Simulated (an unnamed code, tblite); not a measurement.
Removing and adding an electron: Ru(dmbd)(CO)3 (C9H10O3Ru). Total charge 0; singlet. Geometry: PBE-D4/def2-SVP. The unnamed code, gas phase; energy differences of separate SCF runs; the oxidised species was run as a doublet alone; the reduced species was run as a doublet alone.

Cartesian coordinates in Å:
```
Ru 0.8402 0.4909 0.8049
C 1.2484 0.2305 -1.3497
C 0.0319 -0.4878 -1.0191
C -0.0986 -1.9686 -1.2686
C -1.0125 0.2952 -0.4064
C -2.3245 -0.2999 0.0371
C -0.7110 1.6994 -0.2004
H 2.1083 -0.3794 -1.6698
H -0.5829 -2.1399 -2.2545
H 0.8973 -2.4505 -1.3054
H -0.7062 -2.4859 -0.5024
H -3.0423 -0.2960 -0.8118
H -2.7751 0.3026 0.8492
H -2.2299 -1.3437 0.3912
H -1.4301 2.2733 0.4058
H 1.1902 1.2113 -1.8480
H -0.2433 2.2859 -1.0071
C -0.0393 0.5401 2.5001
O -0.6036 0.5840 3.5151
C 2.0672 1.9305 1.0568
O 2.7971 2.8275 1.1542
C 1.9657 -0.9628 1.3239
O 2.6529 -1.8569 1.6046
```

In the def2 sets Ru takes a core potential; there is no spin–orbit coupling. The xTB rows come from tblite. HOMO above LUMO, or a gap near zero within one spin, warns that the state may not be the lowest or that an electron is smeared out.

```
           level  −HOMO (eV)  vertical IE (eV)  −LUMO (eV)  vertical EA (eV)  HOMO–LUMO gap (eV)  IE − EA (eV)                       remarks
        GFN1-xTB       11.27             13.74        8.45              5.91                2.82          7.83                             –
PBE0-D4/def2-SVP        6.58              8.11        0.75             -0.77                5.83          8.88  HOMO above zero (-1 doublet)
```

(1) Estimate the rows for GFN2-xTB, PBE-D4/def2-SVP.

## Answers

(1) 
```
          level  −HOMO (eV)  vertical IE (eV)  −LUMO (eV)  vertical EA (eV)  HOMO–LUMO gap (eV)  IE − EA (eV)                                                                   remarks
       GFN2-xTB        9.92             12.38        7.44              4.90                2.48          7.49                                                                         –
PBE-D4/def2-SVP        5.60              8.01        1.67             -0.60                3.93          8.61  HOMO above zero (-1 doublet), gap within one spin near zero (-1 doublet)
```

   A HOMO above zero means that the electron is unbound at that level or that self-interaction error raises the level; the energy of removing that electron tells which. Raw xTB energy differences between charge states are shifted by several eV; the methods need an empirical correction for them. Sets without diffuse functions give affinities that are too small. A negative affinity means that the extra electron isn't bound; its size then hangs on the basis.

Wall time of the runs with 23 atoms in the input: PBE-D4/def2-SVP single point in the unnamed code (3 runs), 6 to 30 s each on 4 threads; PBE0-D4/def2-SVP single point in the unnamed code (3 runs), 11 to 38 s each on 4 threads. They ran on Arm Neoverse V1. The hosts were shared, and the unnamed code was a development build.
